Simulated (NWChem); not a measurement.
System: bifluoride (HF$_{2}$ anion); SMILES of its parts F.[F-]

Here is an NWChem input.

```
start job
memory heap 200 mb stack 900 mb global 1100 mb
charge -1
geometry units angstroms noautosym nocenter noautoz
  F      0.000000     0.000000    -1.150289
  H      0.000000     0.000000     0.000000
  F      0.000000     0.000000     1.150289
end
basis spherical
  * library aug-cc-pvdz
end
dft
  xc b3lyp
  iterations 150
end
cosmo
  dielec 25.0
end
task dft energy
```

NWChem printed, in part:

```
             Northwest Computational Chemistry Package (NWChem) 7.3.0
             --------------------------------------------------------

                             Geometry "geometry" -> ""
                             -------------------------

 Output coordinates in angstroms (scale by  1.889725989 to convert to a.u.)

  No.       Tag          Charge          X              Y              Z
 ---- ---------------- ---------- -------------- -------------- --------------
    1 F                    9.0000     0.00000000     0.00000000    -1.15028900
    2 H                    1.0000     0.00000000     0.00000000     0.00000000
    3 F                    9.0000     0.00000000     0.00000000     1.15028900

 Effective nuclear repulsion energy (a.u.)      26.9122534133

                                 NWChem DFT Module
                                 -----------------

 Summary of "ao basis" -> "ao basis" (spherical)
 ------------------------------------------------------------------------------
       Tag                 Description            Shells   Functions and Types
 ---------------- ------------------------------  ------  ---------------------
 F                        aug-cc-pvdz                9       23   4s3p2d
 H                        aug-cc-pvdz                5        9   3s2p

 in cosmo_initialize ...

 solvent parameters
 solvname_short: unkn
 solvname_long:  unknown
 dielec:       25.0000

          ---------------
          -cosmo- solvent
          ---------------
 Cosmo: York-Karplus, doi: 10.1021/jp992097l
 dielectric constant -eps-     =  25.00
 screen = (eps-1)/(eps    )    =   0.96000
 surface charge correction     = lagrangian

   van der Waals surface
 --------------------------

 ---------- ATOMIC COORDINATES (A.U.) ------------ VDWR(ANG.) --
     1    0.00000000    0.00000000   -2.17373102     1.720
     2    0.00000000    0.00000000    0.00000000     1.300
     3    0.00000000    0.00000000    2.17373102     1.720
 number of segments per atom =         32
 number of   points per atom =         32
 atom (   nspa,  nppa )
 ----------------------
    1 (     28,     0 )       0
    2 (      0,     0 )       0
    3 (     28,     0 )       0
 number of -cosmo- surface points =       56
 molecular surface =     64.798 angstrom**2
 molecular volume  =     39.492 angstrom**3
 G(cav/disp)       =      1.184 kcal/mol
 -lineq- algorithm             =   0
 -bem- low  level              =   2
 -bem- from -octahedral-
 gaussian surface charge width =   4.50000
 degree of switching           =   1.00000
 switching function tolerance  =   0.00010
 atomic radii =
 --------------
    1  9.000  1.720
    2  1.000  1.300
    3  9.000  1.720
 ...... end of -cosmo- initialization ......

            General Information
            -------------------
          SCF calculation type: DFT
          Wavefunction type:  closed shell.
          No. of atoms     :     3
          No. of electrons :    20
           Alpha electrons :    10
            Beta electrons :    10
          Charge           :    -1
          Spin multiplicity:     1
          Use of symmetry is: off; symmetry adaption is: off
          Maximum number of iterations: 150
          AO basis - number of functions:    55
                     number of shells:    23
          Convergence on energy requested:  1.00D-06
          Convergence on density requested:  1.00D-05
          Convergence on gradient requested:  5.00D-04

              XC Information
              --------------
                         B3LYP Method XC Potential
                     Hartree-Fock (Exact) Exchange  0.200
                        Slater Exchange Functional  0.800 local
                    Becke 1988 Exchange Functional  0.720 non-local
              Lee-Yang-Parr Correlation Functional  0.810
                  VWN I RPA Correlation Functional  0.190 local

             Grid Information
             ----------------
          Grid used for XC integration:  medium
          Radial quadrature: Mura-Knowles
          Angular quadrature: Lebedev.
          Tag              B.-S. Rad. Rad. Pts. Rad. Cut. Ang. Pts.
          ---              ---------- --------- --------- ---------
          F                   0.50       49           9.0       434
          H                   0.35       45           9.0       434
          Grid pruning is: on
          Number of quadrature shells:   143
          Spatial weights used:  Erf1

      Superposition of Atomic Density Guess
      -------------------------------------

 Sum of atomic energies:        -199.27650363

 Renormalizing density from      19.00 to     20

      Non-variational initial energy
      ------------------------------

 Total energy =    -204.997407
 1-e energy   =    -349.710592
 2-e energy   =     117.800932
 HOMO         =      -0.080735
 LUMO         =       0.216865

   convergence    iter        energy       DeltaE   RMS-Dens  Diis-err
 ---------------- ----- ----------------- --------- --------- ---------
     COSMO gas phase
 d= 0,ls=0.0,diis     1   -200.3082432699 -2.27D+02  1.62D-02  1.31D+00
 d= 0,ls=0.0,diis     2   -200.2691435437  3.91D-02  9.63D-03  1.70D+00
 d= 0,ls=0.0,diis     3   -200.3987453111 -1.30D-01  1.36D-03  4.71D-02
 d= 0,ls=0.0,diis     4   -200.4024171766 -3.67D-03  2.16D-04  5.85D-04
 d= 0,ls=0.0,diis     5   -200.4024655532 -4.84D-05  1.60D-05  2.35D-06
 d= 0,ls=0.0,diis     6   -200.4024657770 -2.24D-07  1.38D-06  1.67D-08

   convergence    iter        energy       DeltaE   RMS-Dens  Diis-err
 ---------------- ----- ----------------- --------- --------- ---------
     COSMO solvation phase
 d= 0,ls=0.0,diis     1   -200.5118137679 -1.09D-01  2.82D-03  1.31D-03
 d= 0,ls=0.0,diis     2   -200.5122356040 -4.22D-04  3.48D-04  1.19D-03
 d= 0,ls=0.0,diis     3   -200.5123241851 -8.86D-05  1.41D-04  1.47D-04
 d= 0,ls=0.0,diis     4   -200.5123354041 -1.12D-05  2.02D-05  2.10D-06
 d= 0,ls=0.0,diis     5   -200.5123355927 -1.89D-07  2.91D-06  1.07D-07

         Total DFT energy =     -200.512335592691
      One electron energy =     -344.390632473010
           Coulomb energy =      133.944913286961
    Exchange-Corr. energy =      -21.522871365790
 Nuclear repulsion energy =       26.912253413257

             COSMO energy =        4.544001545890

 Numeric. integr. density =       19.999996320101

                                   COSMO solvation results
                                   -----------------------

                 gas phase energy =      -200.402465776980
                 sol phase energy =      -200.512335592691
 (electrostatic) solvation energy =         0.109869815711 (   68.94 kcal/mol)

                       DFT Final Molecular Orbital Analysis
                       ------------------------------------

 Vector    8  Occ=2.000000D+00  E=-3.266175D-01
              MO Center=  2.6D-09, -3.1D-09,  1.1D-07, r^2= 2.0D+00
   Bfn.  Coefficient  Atom+Function         Bfn.  Coefficient  Atom+Function
  ----- ------------  ---------------      ----- ------------  ---------------
     7      0.480109  1 F  pz                39      0.480109  3 F  pz
    10      0.287164  1 F  pz                42      0.287164  3 F  pz
    13      0.087520  1 F  pz                45      0.087520  3 F  pz
    29     -0.074748  2 H  pz                32     -0.044540  2 H  pz
     4     -0.043579  1 F  s                 36      0.043579  3 F  s

 Vector    9  Occ=2.000000D+00  E=-3.251801D-01
              MO Center= -3.5D-11, -2.2D-10,  8.9D-07, r^2= 1.9D+00
   Bfn.  Coefficient  Atom+Function         Bfn.  Coefficient  Atom+Function
  ----- ------------  ---------------      ----- ------------  ---------------
     5      0.367929  1 F  px                37     -0.367929  3 F  px
     6      0.290598  1 F  py                38     -0.290599  3 F  py
     8      0.245587  1 F  px                40     -0.245587  3 F  px
     9      0.193970  1 F  py                41     -0.193970  3 F  py
    11      0.083413  1 F  px                43     -0.083413  3 F  px

 Vector   10  Occ=2.000000D+00  E=-3.251801D-01
              MO Center=  1.3D-09, -1.7D-09,  1.1D-06, r^2= 1.9D+00
   Bfn.  Coefficient  Atom+Function         Bfn.  Coefficient  Atom+Function
  ----- ------------  ---------------      ----- ------------  ---------------
     6      0.367929  1 F  py                38     -0.367929  3 F  py
     5     -0.290598  1 F  px                37      0.290599  3 F  px
     9      0.245587  1 F  py                41     -0.245587  3 F  py
     8     -0.193970  1 F  px                40      0.193970  3 F  px
    12      0.083413  1 F  py                44     -0.083413  3 F  py

 Vector   11  Occ=0.000000D+00  E= 1.490548D-03
              MO Center=  2.7D-07, -3.3D-07, -8.4D-08, r^2= 1.0D+01
   Bfn.  Coefficient  Atom+Function         Bfn.  Coefficient  Atom+Function
  ----- ------------  ---------------      ----- ------------  ---------------
    26      1.384793  2 H  s                 25      0.493976  2 H  s
     4     -0.467490  1 F  s                 36     -0.467491  3 F  s
    13     -0.175977  1 F  pz                45      0.175977  3 F  pz
     3     -0.137992  1 F  s                 35     -0.137992  3 F  s
     2     -0.074199  1 F  s                 34     -0.074199  3 F  s

 Vector   12  Occ=0.000000D+00  E= 1.198630D-01
              MO Center=  3.7D-08, -5.2D-08,  2.5D-07, r^2= 9.2D+00
   Bfn.  Coefficient  Atom+Function         Bfn.  Coefficient  Atom+Function
  ----- ------------  ---------------      ----- ------------  ---------------
    13      1.329694  1 F  pz                45      1.329694  3 F  pz
     4      0.803732  1 F  s                 36     -0.803732  3 F  s
    32      0.476419  2 H  pz                 3      0.258253  1 F  s
    35     -0.258253  3 F  s                 10     -0.152048  1 F  pz
    42     -0.152048  3 F  pz                 7     -0.128130  1 F  pz

 Vector   13  Occ=0.000000D+00  E= 1.307428D-01
              MO Center= -2.2D-10, -4.5D-12, -3.6D-07, r^2= 6.5D+00
   Bfn.  Coefficient  Atom+Function         Bfn.  Coefficient  Atom+Function
  ----- ------------  ---------------      ----- ------------  ---------------
    11      0.663866  1 F  px                43      0.663866  3 F  px
    12      0.529718  1 F  py                44      0.529717  3 F  py
    30     -0.382945  2 H  px                31     -0.305563  2 H  py
     8     -0.152073  1 F  px                40     -0.152073  3 F  px
     5     -0.141908  1 F  px                37     -0.141908  3 F  px

     Multipole analysis of the density
     ---------------------------------

     L   x y z        total         alpha         beta         nuclear
     -   - - -        -----         -----         ----         -------
     0   0 0 0     -1.000000    -10.000000    -10.000000     19.000000

     1   1 0 0     -0.000000     -0.000000     -0.000000      0.000000
     1   0 1 0      0.000000      0.000000      0.000000      0.000000
     1   0 0 1      0.000000      0.000000      0.000000      0.000000

     2   2 0 0     -9.804889     -4.902444     -4.902444      0.000000
     2   1 1 0     -0.000000     -0.000000     -0.000000      0.000000
     2   1 0 1     -0.000000     -0.000000     -0.000000      0.000000
     2   0 2 0     -9.804889     -4.902444     -4.902444      0.000000
     2   0 1 1      0.000000      0.000000      0.000000      0.000000
     2   0 0 2    -16.277761    -50.664839    -50.664839     85.051918
```

Level: B3LYP/aug-cc-pVDZ, COSMO on the gas-phase geometry. The geometry was optimised at B3LYP/def2-SVPD. COSMO prints the solvation energy as gas minus solution, so a positive value is a stabilisation.
